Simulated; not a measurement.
`C[SiH](Cl)[SiH2]F` → `C[SiH]Cl`• + `F[SiH2]`• at 700 K and 1 bar (homolysis of the Si–Si bond).

Isolated molecules relaxed with PBE0-D4/def2-TZVP; ΔE leaves out vibrations. CBS: MP2 limit from def2 TZ/QZ plus the TZ coupled-cluster correction, frozen cores. This one scheme is used for every species. No spin–orbit coupling; open shells (•) take unrestricted orbitals. One conformer a species, not always the lowest.

```
            species  CCSD(T)/CBS energy (Eh)  H − E (kJ/mol)  S (J/(mol·K))
`C[SiH](Cl)[SiH2]F`              -1179.51308           265.9          516.3
        `C[SiH]Cl`•               -789.31985           173.0          379.4
         `F[SiH2]`•               -390.06414            78.8          295.7
```

H − E and S are ideal-gas, rigid-rotor, harmonic terms from PBE0-D4/def2-TZVP, for one conformer and one mirror image of each species, with the whole ground term of open shells counted as degenerate. 1 Eh = 2625.50 kJ/mol, R = 8.31446 J/(mol·K).

Q: By hand: ΔE, ΔH, ΔS and ΔG.

A: ΔE = (-789.31985) + (-390.06414) − (-1179.51308) = 0.12909 Eh = 338.9 kJ/mol. Δ(H − E) = 173.0 + 78.8 − 265.9 = -14.1, so ΔH = 324.8 kJ/mol. ΔS = 379.4 + 295.7 − 516.3 = 158.8 J/(mol·K). ΔG = 324.8 − 700 × (158.8)/1000 = 213.6 kJ/mol.

Q: By hand: the equilibrium constant, and the temperature at which ΔG would vanish if ΔH and ΔS stayed fixed.

A: log₁₀ K = −ΔG/(RT ln 10) = -15.9. ΔG = 0 at ΔH/ΔS = 2045 K.

The number of gas molecules changes by +1, which sets the sign of ΔS. A doubt of 5 kJ/mol in ΔE shifts log₁₀ K by 0.4 here. Other conformers and mirror images would add mixing entropy, several J/(mol·K) or more a flexible species. Modes under 60 cm⁻¹, often nearly free rotors, make the harmonic entropy too high. These are equilibria of isolated gas molecules and say nothing of rates. Largest T1 diagnostic: 0.014 (customary marks: 0.02 for closed shells, 0.045 for open ones).

Wall times of runs on species here (4 to 11 atoms): PBE0-D4/def2-TZVP relaxation (3 runs), 10 to 37 s each; PBE0-D4/def2-TZVP vibrational analysis (3 runs), 20 s to 3.8 min each. They ran on 2 to 4 threads of AMD EPYC 7R13 or Arm Neoverse V1 (where recorded). Some hosts were shared, so the times are rough. The program was a development build.
